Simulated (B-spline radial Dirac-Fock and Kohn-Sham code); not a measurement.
Binding energies of Lr⁹¹⁺ at several levels of theory

System: Lr⁹¹⁺, [Ne] 3s2.

The density-functional columns are spherical, spin-unpolarised Dirac-Kohn-Sham results without Breit or QED terms: −ε is minus the orbital energy of the initial state and ΔSCF the difference of two total energies. The reference in the last column comes from ΔSCF Dirac-Fock with Breit, self-energy and vacuum polarisation, finite nucleus, configuration average. All numbers are from a B-spline atomic structure program, in eV; a selection of levels is shown. For the 1s level of heavy atoms much of the gap between ΔSCF and the reference is the Breit and QED part, -1077.7 eV here; for other levels the error of the functional can be larger.

| level | LDA −ε | LDA ΔSCF | Dirac-Fock |
| --- | --- | --- | --- |
| 1s | 163181.9 | 164202.1 | 163103.8 |
| 2s | 39421.4 | 39673.5 | 39637.2 |
| 2p1/2 | 38686.4 | 39006.8 | 38773.7 |
| 2p3/2 | 31676.7 | 31919.5 | 31841.1 |
| 3s | 16000.5 | 16098.3 | 16035.2 |

For the outermost level NIST gives 16000 ± 300 eV (theoretical); the differences from it are LDA −ε +0.51, LDA ΔSCF +98.31, Dirac-Fock +35.18 eV.

Values without a named source are computed, but for edge energies of neutral atoms, which are taken from tables.
